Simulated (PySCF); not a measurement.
Match the calculated data to a structure.

All candidates are C5H12Si3.

* NMR, other nuclei: isotropic shieldings of nuclei other than C and H, by class: 373 (1 Si), 408 (1 Si), 423 (1 Si) ppm [GIAO PBE0/pcSseg-1]
* Rotational structure: rotational constants A, B, C: 1.571, 0.771, 0.694 GHz [GFN2-xTB]
* 1H NMR: chemical shifts (computed TMS as zero) by class: 4.68 (1 H), 4.28 (1 H), 4.26 (1 H), 4.24 (1 H), 4.11 (1 H), 4.02 (1 H), 1.95 (3 H), 1.81 (1 H), 0.36 (1 H), 0.17 (1 H) ppm [GIAO PBE0/pcSseg-1]
* Dipole: 0.75 D [PBE0/pcSseg-1]
* 13C NMR: chemical shifts (computed TMS as zero) by class: 86.0 (1 C), 81.5 (1 C), 5.2 (1 C), -1.0 (1 C), -13.1 (1 C) ppm [GIAO PBE0/pcSseg-1]

The electronic properties come from PySCF, for the isolated species, density fitting. Levels stand in brackets. The structure is a single GFN2-xTB conformer in the gas phase; no vibrational or solvent corrections. GFN2-xTB frequencies show an imaginary mode (45i cm⁻¹), so this geometry is no minimum at that level. NMR values are class means; diastereotopic atoms form classes of their own.

Question: Which candidate is it?
A. `C#C[SiH2][Si@@H]1C[SiH2][C@H]1C`
B. `CC#C[C@H]1[SiH2]C[SiH2][SiH2]1`
C. `CC#C[Si@H]1[SiH2][C@H](C)[SiH2]1`

Answer: B. It is `CC#C[C@H]1[SiH2]C[SiH2][SiH2]1`. Numbering: `[CH3:1][C:2]#[C:3][C@H:4]1[SiH2:5][CH2:6][SiH2:7][SiH2:8]1`. Its formula, C5H12Si3, gives 3 degrees of unsaturation: 1 ring and 2 π bonds in the structure found. 5 carbons fall into 5 classes; from least to most shielded: alkyne carbon [C3] (86.0 ppm), alkyne carbon [C2] (81.5 ppm), propargylic carbon [C1] (5.2 ppm), ring sp3 carbon bound to silicon [C4] (-1.0 ppm), ring sp3 carbon bound to silicon [C6] (-13.1 ppm). Hydrogen classes from least to most shielded: 1 H on an SiH2 silicon, Si5 (4.68 ppm), 1 H on an SiH2 silicon, Si5 (4.28 ppm), 1 H on an SiH2 silicon, Si8 (4.26 ppm), 1 H on an SiH2 silicon, Si7 (4.24 ppm), 1 H on an SiH2 silicon, Si8 (4.11 ppm), 1 H on an SiH2 silicon, Si7 (4.02 ppm), 3 H on a propargylic carbon, C1 (1.95 ppm), 1 H on an sp3 carbon bound to silicon, C4 (1.81 ppm), 1 H on an sp3 carbon bound to silicon, C6 (0.36 ppm), 1 H on an sp3 carbon bound to silicon, C6 (0.17 ppm). The other shieldings belong to: 373 ppm, SiH2 silicon [Si5]; 408 ppm, SiH2 silicon [Si8]; 423 ppm, SiH2 silicon [Si7]. The optimised geometry has point group C1 and is an asymmetric top.

The others, at the same levels:
- `CC#C[Si@H]1[SiH2][C@H](C)[SiH2]1` fails: its computed 13C shifts are 120.0 (1 C), 78.0 (1 C), 21.8 (1 C), 9.4 (1 C), 6.7 (1 C) ppm, 1H shifts are 5.15 (1 H), 4.73 (2 H), 4.32 (2 H), 2.10 (3 H), 1.61 (1 H), 1.41 (3 H) ppm and rotational constant A is 2.299 GHz (against 1.571 GHz).
- `C#C[SiH2][Si@@H]1C[SiH2][C@H]1C` fails: its computed 13C shifts are 105.6 (1 C), 83.7 (1 C), 18.5 (1 C), 12.9 (1 C), -9.8 (1 C) ppm, 1H shifts are 5.05 (1 H), 4.80 (1 H), 4.74 (1 H), 4.34 (1 H), 4.34 (1 H), 1.94 (1 H), 1.76 (1 H), 1.39 (3 H), 0.64 (1 H), 0.53 (1 H) ppm and rotational constant A is 1.658 GHz (against 1.571 GHz).

Each candidate is one conformer, not necessarily the lowest. Dipoles, sizes and rotational constants follow the conformer. The torsions of the flexible species, by atom-mapped SMILES:
- `[CH:1]#[C:2][SiH2:3][Si@@H:4]1[CH2:5][SiH2:6][C@H:7]1[CH3:8]`: C2–Si3–Si4–C5 57°

The conformers of `CC#C[C@H]1[SiH2]C[SiH2][SiH2]1` aren't listed.

Time and hardware: 3 timed runs behind this (PBE0/pcSseg-1 NMR shielding; inputs of 20 atoms) needed 82 s to 1.7 min of wall time each, on one thread of Arm Neoverse N1. The hosts were shared, so the times are rough.
